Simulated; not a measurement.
`C[SiH2][Se]C=O` and `B[Se]C=O` differ in one atom or group.

PBE0-D4/def2-TZVP geometries, multiplicity 1. Each molecule was computed in one conformer, which needn't be the lowest.

Scalar relativity is left out up to krypton.

| property | `C[SiH2][Se]C=O` |
| --- | --- |
| LUMO energy (ωB97M-V/def2-TZVPP) / eV | 1.15 |
| HOMO–LUMO gap (B3LYP/def2-TZVPP) / eV | 5.84 |
| size of the dipole moment (B3LYP/def2-TZVPP) / D | 3.62 |
| HOMO–LUMO gap (ωB97M-V/def2-TZVPP) / eV | 10.59 |
| HOMO–LUMO gap (PBE/def2-TZVPP) / eV | 4.16 |
| HOMO energy (B3LYP/def2-TZVPP) / eV | -7.14 |

What does the change do to each property? (Best estimate.)

The program gave:
```json
{"property": "LUMO energy (ωB97M-V/def2-TZVPP) / eV", "`B[Se]C=O`": "-0.01", "shift": "-1.16"}
{"property": "HOMO–LUMO gap (B3LYP/def2-TZVPP) / eV", "`B[Se]C=O`": "5.50", "shift": "-0.34"}
{"property": "size of the dipole moment (B3LYP/def2-TZVPP) / D", "`B[Se]C=O`": "1.79", "shift": "-1.83"}
{"property": "HOMO–LUMO gap (ωB97M-V/def2-TZVPP) / eV", "`B[Se]C=O`": "10.09", "shift": "-0.50"}
{"property": "HOMO–LUMO gap (PBE/def2-TZVPP) / eV", "`B[Se]C=O`": "3.59", "shift": "-0.57"}
{"property": "HOMO energy (B3LYP/def2-TZVPP) / eV", "`B[Se]C=O`": "-7.71", "shift": "-0.57"}
```

With PBE0 the HOMO falls by 0.58 eV and the LUMO falls by 0.95 eV, so the gap narrows by about 0.37 eV. PBE moves the HOMO by -0.32 eV and ωB97M-V by -0.66 eV. Dipoles are sizes alone; their direction can turn.

B3LYP here is the variant with VWN-RPA as its local correlation; programs differ in this.

Spin–orbit coupling is left out; it splits and shifts lone-pair levels of the heavy atoms by tenths of an eV.

Positive LUMOs are unbound, so they and the gaps depend on the basis.

Wall times of runs on species here (7 to 11 atoms): PBE0-D4/def2-TZVPP single point (2 runs), 4.1 to 4.2 s each on 2 to 4 threads; wB97M-V/def2-TZVPP single point (2 runs), 15 s each on 2 to 4 threads; B97M-V/def2-TZVPP single point, 15 s on 2 threads; PBE0-D4/def2-TZVP relaxation (2 runs), 36 to 52 s each on 2 to 4 threads; PBE0-D4/def2-TZVP vibrational analysis, 2.1 min on 2 threads. The processor was Arm Neoverse V1. The hosts were shared, and the program was a development build.
